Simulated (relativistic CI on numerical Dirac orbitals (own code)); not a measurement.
Calculated levels, Fm⁷³⁺

Method of calculation: Dirac-Coulomb-Breit CI, KLI orbitals optimised for each configuration, model QED, unscaled Slater integrals (own radial code, finite nucleus).

Configurations in the expansion (outside the closed core [Ne]): 3s²3p⁶3d⁹, 3s²3p⁵3d¹⁰, 3s3p⁶3d¹⁰, 3s²3p⁶3d⁸4s, 3s²3p⁶3d⁸4p, 3s²3p⁴3d¹⁰4s, 3s²3p⁶3d⁸4d, 3s²3p⁵3d⁹4s, 3s²3p⁶3d⁸4f, 3s²3p⁴3d¹⁰4p, 3s²3p⁶3d⁷4s², 3s²3p⁴3d¹⁰4d, 3s²3p⁵3d⁹4p, 3s3p⁵3d¹⁰4s, 3s²3p⁶3d⁷4s4p, 3s²3p⁵3d⁹4d. Levels of other configurations are missing.

The lowest level is 3s²3p⁶3d⁹ ²D5/2, with 100 % of that term; Hund's rules for 3s²3p⁶3d⁹ give ²D with J = 5/2, in agreement.

```tsv
No.	Configuration	Term	J	E (Ry)	%	Landé g	jj configuration (%)
1	3s²3p⁶3d⁹	²D	5/2	0.000	100	1.178	3d5/2^5 (100)
2	3s²3p⁶3d⁹	²D	3/2	20.645	100	0.775	3d3/2^3 3d5/2^6 (100)
3	3s²3p⁵3d¹⁰	²P°	3/2	63.217	100	1.309	3p3/2^3 (100)
4	3s²3p⁵3d¹⁰	²P°	1/2	169.804	100	0.630	3p1/2 3p3/2^4 (100)
5	3s3p⁶3d¹⁰	²S	1/2	199.219	100	1.966	3s (100)
6	3s²3p⁶3d⁸4s	⁴F	9/2	240.923	83	1.274	3d5/2^4 4s (100)
7	3s²3p⁶3d⁸4s	²F	7/2	241.284	61	1.096	3d5/2^4 4s (100)
8	3s²3p⁶3d⁸4s	²D	5/2	242.039	48	1.336	3d5/2^4 4s (100)
9	3s²3p⁶3d⁸4s	²D	3/2	242.230	49	1.004	3d5/2^4 4s (100)
10	3s²3p⁶3d⁸4s	²S	1/2	244.445	56	1.996	3d5/2^4 4s (100)
11	3s²3p⁶3d⁸4p	⁴D°	7/2	253.147	45	1.246	3d5/2^4 4p1/2 (100)
12	3s²3p⁶3d⁸4p	²G°	9/2	253.288	41	1.125	3d5/2^4 4p1/2 (100)
13	3s²3p⁶3d⁸4p	²P°	3/2	254.211	30	1.272	3d5/2^4 4p1/2 (100)
14	3s²3p⁶3d⁸4p	²F°	5/2	254.288	39	1.068	3d5/2^4 4p1/2 (100)
15	3s²3p⁶3d⁸4p	²P°	1/2	256.584	66	0.649	3d5/2^4 4p1/2 (100)
16	3s²3p⁶3d⁸4s	⁴F	7/2	261.543	76	1.192	3d3/2^3 3d5/2^5 4s (100)
17	3s²3p⁶3d⁸4s	⁴F	5/2	261.654	63	0.950	3d3/2^3 3d5/2^5 4s (100)
18	3s²3p⁶3d⁸4s	⁴P	5/2	262.626	49	1.287	3d3/2^3 3d5/2^5 4s (100)
19	3s²3p⁶3d⁸4s	⁴P	3/2	262.731	28	1.081	3d3/2^3 3d5/2^5 4s (100)
20	3s²3p⁶3d⁸4s	²G	9/2	263.046	83	1.126	3d3/2^3 3d5/2^5 4s (100)
21	3s²3p⁶3d⁸4s	²G	7/2	263.155	82	0.912	3d3/2^3 3d5/2^5 4s (100)
22	3s²3p⁶3d⁸4s	⁴P	3/2	263.266	63	1.538	3d3/2^3 3d5/2^5 4s (100)
23	3s²3p⁶3d⁸4s	²P	1/2	263.503	67	1.313	3d3/2^3 3d5/2^5 4s (100)
24	3s²3p⁶3d⁸4p	⁴G°	7/2	273.736	54	0.998	3d3/2^3 3d5/2^5 4p1/2 (100)
25	3s²3p⁶3d⁸4p	⁴F°	5/2	273.851	38	1.097	3d3/2^3 3d5/2^5 4p1/2 (100)
26	3s²3p⁶3d⁸4p	²D°	3/2	274.801	26	1.178	3d3/2^3 3d5/2^5 4p1/2 (100)
27	3s²3p⁶3d⁸4p	²D°	5/2	274.961	28	1.065	3d3/2^3 3d5/2^5 4p1/2 (100)
28	3s²3p⁶3d⁸4p	²H°	9/2	275.184	62	0.977	3d3/2^3 3d5/2^5 4p1/2 (100)
29	3s²3p⁶3d⁸4p	⁴P°	1/2	275.310	52	1.768	3d3/2^3 3d5/2^5 4p1/2 (100)
30	3s²3p⁶3d⁸4p	²F°	7/2	275.496	53	1.067	3d3/2^3 3d5/2^5 4p1/2 (100)
```

Energies count from the lowest computed level; ° marks odd parity. Filled j subshells are mostly left out of the jj labels.

The mean weight of the leading LS term, summed over parents, in these 30 levels is 61 %, and that of the leading jj configuration (from the same eigenvectors) 100 %, so jj coupling describes them better and the LS labels are nominal.

At this charge energies of transitions that change n are usually good to better than 1 %, and those within a shell (Δn = 0) to a few per cent.

LS names give the leading component of a level, which can be under half, so a name can repeat, a term be missing and a line seem to break the LS rules.

Timing: the run behind this took 0.49 s (wall time) on one thread (processor not recorded).
